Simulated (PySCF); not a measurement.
H$_{3}$BCl$_{3}$N (SMILES ClB(Cl)Cl.N), singlet, at a GFN2-xTB geometry; HF/6-31G in PySCF.

Here is a job for PySCF.
```python
from pyscf import gto, scf, solvent

mol = gto.M(
    atom='''
B     0.054229   -0.037460   -0.052609
Cl    0.343587    1.744968   -0.296482
Cl    0.528869   -0.646994    1.597674
Cl   -1.584722   -0.605957   -0.610195
N     1.118449   -0.772598   -1.085050
H     1.018775   -1.786345   -1.008474
H     2.071883   -0.502434   -0.837145
H     0.917587   -0.480022   -2.042931
''',
    basis='6-31g',
    charge=0,
    spin=0,
    verbose=4,
)

mf = scf.RHF(mol)
mf.kernel()
```

What the program printed (banner, timings and long lists left out):

```
PySCF version 2.14.0

[INPUT] verbose = 4
[INPUT] num. atoms = 8
[INPUT] num. electrons = 66
[INPUT] charge = 0
[INPUT] spin (= nelec alpha-beta = 2S) = 0
[INPUT] symmetry False subgroup None
[INPUT] Mole.unit = angstrom
[INPUT] Symbol           X                Y                Z      unit          X                Y                Z       unit  Magmom
[INPUT]  1 B      0.054229000000  -0.037460000000  -0.052609000000 AA    0.102477958009  -0.070789140626  -0.099416601687 Bohr   0.0
[INPUT]  2 Cl     0.343587000000   1.744968000000  -0.296482000000 AA    0.649285329961   3.297511616130  -0.560269780863 Bohr   0.0
[INPUT]  3 Cl     0.528869000000  -0.646994000000   1.597674000000 AA    0.999417565773  -1.222641464237   3.019166296338 Bohr   0.0
[INPUT]  4 Cl    -1.584722000000  -0.605957000000  -0.610195000000 AA   -2.994690563573  -1.145092773263  -1.153101432579 Bohr   0.0
[INPUT]  5 N      1.118449000000  -0.772598000000  -1.085050000000 AA    2.113562294294  -1.459998624387  -2.050447331459 Bohr   0.0
[INPUT]  6 H      1.018775000000  -1.786345000000  -1.008474000000 AA    1.925205732554  -3.375702813986  -1.905739663745 Bohr   0.0
[INPUT]  7 H      2.071883000000  -0.502434000000  -0.837145000000 AA    3.915291432142  -0.949462655670  -1.581974776549 Bohr   0.0
[INPUT]  8 H      0.917587000000  -0.480022000000  -2.042931000000 AA    1.733988125461  -0.907110113766  -3.860580081384 Bohr   0.0

nuclear repulsion = 345.526106351904
number of shells = 37
number of NR pGTOs = 194
number of NR cGTOs = 63
basis = 6-31g
ecp = {}

******** <class 'pyscf.scf.hf.RHF'> ********
method = RHF
initial guess = minao
damping factor = 0
level_shift factor = 0
DIIS = <class 'pyscf.scf.diis.CDIIS'>
diis_start_cycle = 1
diis_space = 8
diis_damp = 0
SCF conv_tol = 1e-09
SCF conv_tol_grad = None
SCF max_cycles = 50
direct_scf = True
direct_scf_tol = 1e-13
Set gradient conv threshold to 3.16228e-05
Initial guess from minao.
init E= -1460.1172913636
  HOMO = -0.384990870287346  LUMO = 0.141468840819215  gap/eV = 14.32570
cycle= 1 E= -1459.2817769659  delta_E= 0.836  |g|= 0.508  |ddm|= 2.61
  HOMO = -0.411051714938258  LUMO = 0.0914301279708867  gap/eV = 13.67323
cycle= 2 E= -1459.36771198707  delta_E= -0.0859  |g|= 0.247  |ddm|= 1.53
  HOMO = -0.422043947060392  LUMO = 0.135509418213231  gap/eV = 15.17180
cycle= 3 E= -1459.38426058559  delta_E= -0.0165  |g|= 0.0341  |ddm|= 0.401
  HOMO = -0.424695303369888  LUMO = 0.141057646376439  gap/eV = 15.39492
cycle= 4 E= -1459.38483379539  delta_E= -0.000573  |g|= 0.0101  |ddm|= 0.0937
  HOMO = -0.424393895510727  LUMO = 0.142283647374273  gap/eV = 15.42008
cycle= 5 E= -1459.38487476248  delta_E= -4.1e-05  |g|= 0.00278  |ddm|= 0.0216
  HOMO = -0.424418638293391  LUMO = 0.14204669818677  gap/eV = 15.41431
cycle= 6 E= -1459.38487943252  delta_E= -4.67e-06  |g|= 0.000543  |ddm|= 0.0113
  HOMO = -0.424539267425572  LUMO = 0.142131875464524  gap/eV = 15.41991
cycle= 7 E= -1459.38487963167  delta_E= -1.99e-07  |g|= 0.000118  |ddm|= 0.00202
  HOMO = -0.424512030504154  LUMO = 0.142153985464499  gap/eV = 15.41977
cycle= 8 E= -1459.38487964074  delta_E= -9.07e-09  |g|= 2.07e-05  |ddm|= 0.00042
  HOMO = -0.424516304828447  LUMO = 0.142154160539651  gap/eV = 15.41989
cycle= 9 E= -1459.38487964104  delta_E= -3e-10  |g|= 3.58e-06  |ddm|= 9.28e-05
  HOMO = -0.424516147688263  LUMO = 0.142154241578224  gap/eV = 15.41989
Extra cycle  E= -1459.38487964104  delta_E= -9.09e-13  |g|= 1.33e-06  |ddm|= 1.24e-05
converged SCF energy = -1459.38487964104
```
